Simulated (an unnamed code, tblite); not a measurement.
Removing and adding an electron: (Me)3Hf-S-SiH3 (C₃H₁₂HfSSi). Total charge 0; singlet. Geometry: B3LYP-D4/def2-SVP. The unnamed code, gas phase; energy differences of separate SCF runs; the oxidised species was run as a doublet alone; the reduced species was run as a doublet alone.

```tsv
atom	x (Å)	y (Å)	z (Å)
Hf1	-0.2337	-0.4380	-0.1845
C2	1.1896	-0.8454	1.4666
C3	-1.3808	-2.3079	-0.4749
C4	-1.6920	1.0727	0.5288
S5	0.8908	0.2168	-2.3015
Si6	1.7533	1.9534	-1.3841
H7	1.1214	-0.0876	2.2697
H8	0.9583	-1.8297	1.9188
H9	2.2427	-0.8775	1.1311
H10	-1.9163	-2.6025	0.4478
H11	-0.7200	-3.1500	-0.7555
H12	-2.1379	-2.2003	-1.2750
H13	-1.8596	1.8901	-0.1964
H14	-1.3740	1.5363	1.4816
H15	-2.6706	0.5859	0.7076
H16	1.2863	3.2089	-2.0328
H17	1.3018	1.9753	0.0492
H18	3.2407	1.8995	-1.3966
```

In the def2 sets Hf takes a core potential; there is no spin–orbit coupling. The xTB rows come from tblite.

```csv
level,−HOMO (eV),vertical IE (eV),−LUMO (eV),vertical EA (eV),HOMO–LUMO gap (eV),IE − EA (eV),remarks
GFN1-xTB,10.75,13.16,8.24,5.39,2.50,7.77,–
GFN2-xTB,9.46,11.81,7.15,5.12,2.31,6.69,–
LDA (SPW92)/def2-TZVPD,6.29,–,2.34,0.05,3.95,–,HOMO above zero (-1 doublet)
PBE-D4/def2-TZVPD,6.20,–,2.11,-0.03,4.09,–,HOMO above zero (-1 doublet)
PBE0-D4/def2-TZVP,7.41,9.04,1.16,–,6.25,–,–
PBE0-D4/def2-TZVPD,7.42,–,1.18,-0.17,6.24,–,HOMO above zero (-1 doublet)
```

Relaxing the oxidised species (B3LYP-D4/def2-SVP) changes its energy by -0.32 eV at PBE0-D4/def2-TZVP, so the adiabatic ionisation energy to this nearest minimum is 8.73 eV.  Run but left out: LDA (SPW92)/def2-TZVP, PBE-D4/def2-TZVP (charge +1 doublet: an occupied level 0.04 to 0.07 eV above an empty one).   A HOMO above zero means that the electron is unbound at that level or that self-interaction error raises the level; the energy of removing that electron tells which. Raw xTB energy differences between charge states are shifted by several eV; the methods need an empirical correction for them. A negative affinity means that the extra electron isn't bound; its size then hangs on the basis.

Timing: timed runs behind this (inputs of 18 atoms), wall time on Arm Neoverse V2. Among them: PBE-D4/def2-TZVPD single point in the unnamed code (2 runs), 6 to 19 s each on 4 threads; PBE0-D4/def2-TZVP single point in the unnamed code (3 runs), 10 to 73 s each on 4 threads; PBE0-D4/def2-TZVPD single point in the unnamed code (2 runs), 10 s to 1.9 min each on 4 threads. The times give a sense of scale, and aren't a controlled comparison. The hosts were shared, and the unnamed code was a development build.
